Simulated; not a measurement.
**Ring closure by c–h transfer**

Start structure (CH$_{5}$AlOS, singlet), relaxed at PBE0-D4/def2-TZVP:

```tsv
atom	x (Å)	y (Å)	z (Å)
Al1	-0.0482	-1.2252	-0.2913
S2	1.6994	-0.7115	-1.4981
O3	-0.7797	-0.0041	0.5989
C4	-0.5574	1.3625	0.7931
H5	0.3134	1.7318	0.2371
H6	-0.6356	-2.6805	-0.2282
H7	1.8341	-1.9748	-1.9373
H8	-0.3928	1.5674	1.8558
H9	-1.4332	1.9343	0.4700
```

The step: CH₅AlOS ([CH3][O][AlH][SH]) → CH₃AlO ([CH2]1[O][AlH]1) + H₂S (still joined by a long Al–S bond); bonds formed: Al1–C4, S2–H5; bonds broken: C4–H5; bonds weakened to dative contacts: Al1–S2. Basis: def2-TZVPP and def2-QZVPP; cores frozen in the correlated methods. Extrapolation: Hartree–Fock as exp(−7.88 √X), correlation as X^−2.97. Energies below are by CCSD(T) at an estimated basis limit (MP2 extrapolated from triple and quadruple zeta, plus CCSD(T) − MP2 in triple zeta).

What are the electronic barrier and the energy of the step, from the start structure to the end structure? (An estimate is asked for; the value comes from the calculation.)

The calculation gives: Barrier 3.253 eV; step energy 2.919 eV (uphill); reverse barrier, their difference, 0.334 eV. Barrier and step energy count from the start structure, the reverse barrier from the end structure.

The saddle point: One imaginary mode of 475i cm⁻¹.
```
  pair  start (Å)  saddle (Å)  end (Å)
Al1–C4       2.85        1.94     1.89
 S2–H5       3.30        1.46     1.34
Al1–S2       2.18        2.41     2.49
 C4–H5       1.10        1.94     2.92
```

Zero-point energy (harmonic, PBE0-D4): ZPE is 1.593 eV at the start and 1.448 eV at the saddle, so the barrier goes from 3.253 to 3.107 eV.

The T1 diagnostic stays at or below 0.016.

Labels in which every atom is bracketed show which atoms are joined, not bond orders.

For scale, one of the runs: CCSD(T)/def2-TZVPP, 216 basis functions, launched by `dft run in.yaml --threads 4 --pin off --events-out ev --progress --plain --max-ram 9574MiB`. The run took 43 s on 4 CPU threads of an Arm Neoverse V2 (shared host), with 3 GiB of host memory at its peak.
